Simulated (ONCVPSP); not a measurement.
LDA (Perdew-Zunger) ONCV dataset for antimony (Sb), scalar-relativistic all-electron reference.

The input file (ONCVPSP 4.0.1):

```
# ATOM AND REFERENCE CONFIGURATION
# atsym  z   nc   nv     iexc    psfile
  Sb 51.00    8    3        3      upf
#
#   n    l    f
    1    0    2.00
    2    0    2.00
    2    1    6.00
    3    0    2.00
    3    1    6.00
    3    2   10.00
    4    0    2.00
    4    1    6.00
    4    2   10.00
    5    0    1.50
    5    1    3.50
#
# PSEUDOPOTENTIAL AND OPTIMIZATION
# lmax
    2
#
#   l,   rc,      ep,       ncon, nbas, qcut
    0    1.95    0.00    3    6    4.00
    1    2.40    0.00    4    8    3.10
    2    1.10    0.00    5    8    7.60
#
# LOCAL POTENTIAL
# lloc, lpopt,  rc(5),   dvloc0
    4    5    0.85    0.00
#
# VANDERBILT-KLEINMAN-BYLANDER PROJECTORs
# l, nproj, debl
    0    2    1.20
    1    2    1.80
    2    2    1.70
#
# MODEL CORE CHARGE
# icmod, fcfact, rcfact
    1    0.15    0.00
#
# LOG DERIVATIVE ANALYSIS
# epsh1, epsh2, depsh
   -3.00    5.00    0.02
#
# OUTPUT GRID
# rlmax, drl
    6.00    0.01
#
# TEST CONFIGURATIONS
# ncnf
    4
# nvcnf
#   n    l    f
    3
    4    2   10.00
    5    0    2.00
    5    1    3.00
#
    3
    4    2   10.00
    5    0    2.00
    5    1    2.00
#
    3
    4    2   10.00
    5    0    2.00
    5    1    1.00
#
    3
    4    2   10.00
    5    0    1.00
    5    1    4.00
#
```

Command:

```bash
oncvpsp.x < Sb.dat > Sb.out
```

Output (shortened: citation, most of the input echo, consistency checks and plot data are left out):

```
ONCVPSP  (Optimized Norm-Conservinng Vanderbilt PSeudopotential)
scalar-relativistic version 4.0.1

#   n    l    f        energy (Ha)
    1    0    2.00    -1.1124599E+03
    2    0    2.00    -1.6934115E+02
    2    1    6.00    -1.5211839E+02
    3    0    2.00    -3.3202462E+01
    3    1    6.00    -2.7587818E+01
    3    2   10.00    -1.8994468E+01
    4    0    2.00    -5.4839306E+00
    4    1    6.00    -3.7605858E+00
    4    2   10.00    -1.2588252E+00
    5    0    1.50    -4.9607652E-01
    5    1    3.50    -1.9434215E-01

Reference configufation results
  iterations    25
  all-electron total energy (Ha)   -6.47581756D+03

Begin loop to  construct optimized pseudo wave functions
and semi-local pseudopoentials for all angular momenta

   Wellstate for l =  0  n =  6
     eigenvalue =   0.7039
     asymptotic potential =   1.2039
     half-point radius =  3.6703

Calculating optimized projector #   1

 for l=   0

    Fraction of norm inside rc  0.412442
    Optimizing pswf for qcut=   4.01 a_B^-1,  ecut=   8.02 Ha
    Residual kinetic energy error=  2.55D-04 Ha
 ERROR pspot:  first pseudo wave function has node,          program will stop
 ERROR pspot: try changing psp parameters for this l
```

The run stopped because the optimised pseudo-wave of the first projector has a node, so the radial equation cannot be inverted for a potential.

The run took about 0.24 s on one core of a shared server CPU.
